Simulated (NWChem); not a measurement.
Species: Al2Br4Cl2; SMILES of its parts [Br][Al]([Cl])[Br].[Al]([Br])([Cl])[Br]

```xyz
8

Al     0.0000     1.6217     0.0000
Al     0.0000    -1.6217     0.0000
Cl     0.0000     0.0000     1.6199
Br     1.9628     2.6943     0.0000
Br    -1.9628     2.6943     0.0000
Cl     0.0000     0.0000    -1.6199
Br     1.9628    -2.6943     0.0000
Br    -1.9628    -2.6943     0.0000
```
Atoms are numbered in this order, from 1.

Results from NWChem. Pople sets run with spherical d functions. STO-3G and 3-21G are far too small for this property and stand as cheap habits. All runs use the structure optimised with PBE0/def2-SVP. Not confirmed as a minimum by frequencies. GIAO values for the isolated, static molecule; σ is the absolute isotropic shielding. Spin-orbit effects, on the heavy nuclei and on their neighbours, are missing.

```json
[
 {"level": "Hartree-Fock/6-31G*", "σ Al1 (ppm)": "519.0", "σ Cl3 (ppm)": "899.1", "σ Br4 (ppm)": "2817.2"},
 {"level": "B3LYP/6-31G*", "σ Al1 (ppm)": "(withheld)", "σ Cl3 (ppm)": "(withheld)", "σ Br4 (ppm)": "(withheld)"},
 {"level": "Hartree-Fock/STO-3G", "σ Al1 (ppm)": "489.4", "σ Cl3 (ppm)": "1197.6", "σ Br4 (ppm)": "3174.6"}
]
```

Task: Fill in the missing entries.

Result: 
- B3LYP/6-31G*, σ Al1 (ppm): 493.6
- B3LYP/6-31G*, σ Cl3 (ppm): 799.1
- B3LYP/6-31G*, σ Br4 (ppm): 2643.0
